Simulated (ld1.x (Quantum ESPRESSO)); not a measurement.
PBE TM dataset for Tb, scalar-relativistic all-electron reference.

Input for ld1.x (Quantum ESPRESSO) 7.5:

```
&input
   title='Tb', zed=65., rel=1, dft='PBE', iswitch=3,
   config='[Xe] 4f8 5d0 6s0 6p0',
   nld=4, rlderiv=3.50, eminld=-8.0, emaxld=5.0, deld=0.04
 /
 &inputp
   pseudotype=2, tm=.true., lloc=0,
   nlcc=.true., new_core_ps=.true., rcore=0.45,
   file_pseudopw='Tb.UPF', file_wfcaegen='ae.wfc', file_wfcncgen='nc.wfc', file_beta='beta', file_chi='chi'
 /
4
5P  2  1   6.00   0.00  2.05  2.05  0.0
5D  3  2   0.00   0.00  3.20  3.20  0.0
4F  4  3   8.00   0.00  0.60  0.60  0.0
5S  1  0   2.00   0.00  1.45  1.45  0.0
 &test
   configts(1)='4f8 5s2 5p6 5d0 6s0 6p0'
 /
```

Command:

```bash
ld1.x < Tb.in > Tb.out
```

Output (shortened: banner, matrices, multipoles, cross overlaps and the repeated all-electron block are left out):

```
[... start of the log left out ...]
     s(5S/5S) =  1.000000  <r> =   1.2982  <r2> =    1.8918  r(max) =   1.1772
     s(5P/5P) =  1.000000  <r> =   1.5028  <r2> =    2.5514  r(max) =   1.3173
     s(4D/4D) =  1.000000  <r> =   0.6215  <r2> =    0.4481  r(max) =   0.5491
     s(4F/4F) =  1.000000  <r> =   0.8276  <r2> =    0.8867  r(max) =   0.5491
     s(5D/5D) =  1.000000  <r> =   2.1385  <r2> =    5.2550  r(max) =   1.7782
     s(6S/6S) =  1.000000  <r> =   3.0633  <r2> =   10.4338  r(max) =   2.8594
     s(6P/6P) =  1.000000  <r> =   3.6130  <r2> =   14.5535  r(max) =   3.3639

     ------------------------ End of All-electron run ------------------------

     --------------------- Generating NC pseudopotential ---------------------

      Generating local pot.: lloc=0, matching radius rcloc =   1.4500

      Computing core charge for nlcc:

       r > 0.46 : true rho core
      Core charge pseudized with two Bessel functions
      Integrated core pseudo-charge :  21.65

      Wfc   5P  rcut= 2.066  Using Troullier-Martins method

      Wfc   5D  rcut= 3.240  Using Troullier-Martins method

      Wfc   4F  rcut= 0.607  Using Troullier-Martins method

     ------------------- End of pseudopotential generation -------------------

     Computing logarithmic derivative in   3.51445

 %%%%%%%%%%%%%%%%%%%%%%%%%%%%%%%%%%%%%%%%%%%%%%%%%%%%%%%%%%%%%%%%%%%%%%%%%%%%%%
     Error in routine run_pseudo (1):
     Errors in PS-KS equation
 %%%%%%%%%%%%%%%%%%%%%%%%%%%%%%%%%%%%%%%%%%%%%%%%%%%%%%%%%%%%%%%%%%%%%%%%%%%%%%

     stopping ...
```

The run stopped because the pseudo-atom solver did not find the valence states with the expected number of nodes, which is the usual sign of a ghost state.

The run took about 0.65 s on one core of a shared server CPU.
